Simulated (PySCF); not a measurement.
Vertical excitations of a molecule C5H6O2 from TDDFT-PBE/def2-SVPD run with PySCF 2.14.0, as energy in eV (oscillator strength): 4.93 (0.000), 5.64 (0.003), 5.93 (0.000), 6.08 (0.031), 6.44 (0.017), 6.58 (0.003), 6.59 (0.005), 6.75 (0.054), 6.90 (0.003), 6.95 (0.040). Lowest triplet (TDA): 4.69 eV. Geometry optimised at ωB97X-D3(BJ)/def2-SVP. Other conformers were not sampled.

### Question
Pick the molecule that these values belong to.
(A) C#C[C@H]1O[C@@H](C)O1
(B) C#CCCC(=O)O
(C) O=C[C@@H]1C=CCO1
(D) C=C1CC(=O)CO1

### Answer
A, C#C[C@H]1O[C@@H](C)O1
